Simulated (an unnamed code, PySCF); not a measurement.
Donor–acceptor adduct: BFH2 (SMILES BF) (first 4 atoms) with H2O (SMILES O); geometry from B3LYP-D3(BJ)/def2-TZVP.
(charge 0, multiplicity 1):
```json
[
 {"atom": "B", "x (Å)": "-0.3208", "y (Å)": "0.5431", "z (Å)": "1.3224"},
 {"atom": "F", "x (Å)": "-0.5859", "y (Å)": "-0.6921", "z (Å)": "0.7760"},
 {"atom": "H", "x (Å)": "0.7139", "y (Å)": "1.0478", "z (Å)": "0.9814"},
 {"atom": "H", "x (Å)": "-1.2811", "y (Å)": "1.2327", "z (Å)": "1.5314"},
 {"atom": "O", "x (Å)": "0.1006", "y (Å)": "0.1106", "z (Å)": "2.9965"},
 {"atom": "H", "x (Å)": "0.8454", "y (Å)": "-0.5068", "z (Å)": "2.9704"},
 {"atom": "H", "x (Å)": "-0.6474", "y (Å)": "-0.3673", "z (Å)": "3.3822"}
]
```

Interaction energies are E(AB) − E(A) − E(B) at the monomers' geometry in the complex; basis-set methods are counterpoise corrected.

Frozen-core correlation. CBS(a, b) extrapolates the correlation energy as X⁻³ and adds the Hartree–Fock energy of set b.

Programs: unnamed code (Gaussian basis) for Hartree–Fock, density functionals and correlated methods; PySCF for the dispersion terms. Each number belongs to the level named beside it.

The comparison value is -761.2 meV (MP2/CBS(aug-cc-pVTZ, aug-cc-pVQZ) + ΔCCSD(T)/aug-cc-pVTZ). It is a level with limits of its own, not the exact answer.

Order these levels by how close they come to the comparison value for the interaction energy, closest first: PBE-D3(BJ)/def2-TZVPPD, B3LYP/def2-TZVPPD, revPBE-D3(BJ)/def2-TZVPPD, BLYP/def2-TZVPPD, r2SCAN/def2-TZVPPD. Give each level's value less the comparison value.

PBE-D3(BJ)/def2-TZVPPD (-13.7 meV), r2SCAN/def2-TZVPPD (-72.7 meV), revPBE-D3(BJ)/def2-TZVPPD (105.8 meV), B3LYP/def2-TZVPPD (112.5 meV), BLYP/def2-TZVPPD (220.9 meV)

The unnamed code is a program for electronic structure.
